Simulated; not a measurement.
Isolated molecules relaxed with PBE0-D4/def2-TZVP; ΔE leaves out vibrations. CCSD(T)/CBS is the MP2 limit (def2-TZVPP, def2-QZVPP) plus CCSD(T) − MP2 in def2-TZVPP, frozen cores. Functionals use def2-TZVPP. For Ge outer-core shells are correlated without core-valence functions, which leaves a few kJ/mol of doubt a bond. Scalar relativity is left out up to krypton. One conformer a species, not always the lowest.

Consider the redistribution: `[OH][GeH2][SiH](O)O` + `OC[SiH](O)F` → `[OH][GeH2][OH]` + `O[SiH](O)C[SiH](O)F`.

`[OH][GeH2][SiH](O)O`:

Z-matrix (Å, degrees):
```
Ge
Si 1 2.384
O 1 1.809 2 94.9
H 1 1.545 2 117.5 3 113.7
H 1 1.543 2 117.8 3 -114.0
O 2 1.638 1 102.8 3 -12.2
O 2 1.643 1 106.0 3 108.5
H 2 1.484 1 117.4 3 -128.9
H 3 0.959 1 114.5 2 -175.4
H 6 0.965 2 113.9 1 18.9
H 7 0.959 2 118.1 1 178.6
```

`OC[SiH](O)F`:

```xyz
10

O    -1.144    0.294   -1.213
C    -0.798    0.646    0.132
Si    0.815   -0.209    0.556
O     0.679   -1.808    0.270
F     1.899    0.438   -0.435
H    -0.522    0.728   -1.804
H    -1.607    0.273    0.766
H    -0.767    1.734    0.272
H     1.315   -0.044    1.936
H     0.129   -2.051   -0.479
```

`[OH][GeH2][OH]`:

Z-matrix (Å, degrees):
```
Ge
O 1 1.773
O 1 1.776 2 110.8
H 1 1.525 2 104.9 3 114.7
H 1 1.543 2 109.7 3 -119.9
H 2 0.959 1 113.6 3 70.1
H 3 0.959 1 113.3 2 -91.5
```

`O[SiH](O)C[SiH](O)F`:

Z-matrix (Å, degrees):
```
Si
O 1 1.662
C 1 1.857 2 103.1
O 1 1.636 2 112.3 3 120.4
H 1 1.480 2 109.7 3 -123.4
H 2 0.959 1 117.4 3 179.4
Si 3 1.856 1 110.9 2 53.5
H 3 1.095 1 109.0 2 175.1
H 3 1.095 1 109.8 2 -66.9
H 4 0.962 1 116.3 2 -74.0
O 7 1.625 3 111.0 1 -61.9
F 7 1.614 3 104.9 1 57.2
H 7 1.475 3 116.2 1 174.3
H 11 0.967 7 113.5 3 34.2
```

| level | ΔE (eV) |
| --- | --- |
| PBE0-D4 | -1.81 |
| ωB97X-V | -1.88 |
| r2SCAN | -1.90 |
| MP2/def2-TZVPP | -2.10 |

Q: What does CCSD(T)/CBS give? (An estimate is asked.)

A: The calculation gave: -1.95 eV. The listed levels differ from it by 0.14, 0.07, 0.05, -0.15 eV.

Largest T1 diagnostic among the species: 0.012.

From PBE to PBE0 (25 % exact exchange), in def2-TZVPP and without D4, ΔE moves by −0.10 eV. The D4 term adds −0.06 eV with B3LYP and −0.04 eV with PBE0; it sums over pairs of atoms, weighted by their polarisabilities, and B3LYP, whose exchange is more repulsive, gets the larger term.

B3LYP here is the variant with VWN-RPA as its local correlation; programs differ in this.

CCSD(T)/CBS has its own doubt, a few kJ/mol and more with outer-core shells, so smaller differences from it don't rank the levels.

Wall-clock times of runs on species here (7 to 14 atoms): PBE0-D4/def2-TZVPP single point (4 runs), 0.8 to 6.5 s each on 2 to 4 threads, plus one NVIDIA H100 GPU for one of the runs; MP2/def2-QZVPP single point (4 runs), 5 to 20 s each on 2 to 4 threads, plus one NVIDIA H100 GPU for 2 of the runs; CCSD(T)/def2-TZVPP single point (4 runs), 10 s to 2.6 min each on 2 to 4 threads, plus one NVIDIA H100 GPU for 2 of the runs; PBE0-D4/def2-TZVP vibrational analysis (2 runs), 27 to 91 s each on 2 to 4 threads. They ran on AMD EPYC 7R13 or Arm Neoverse V1 (where recorded). Some hosts and some GPUs were shared with other jobs. The program was a development build.
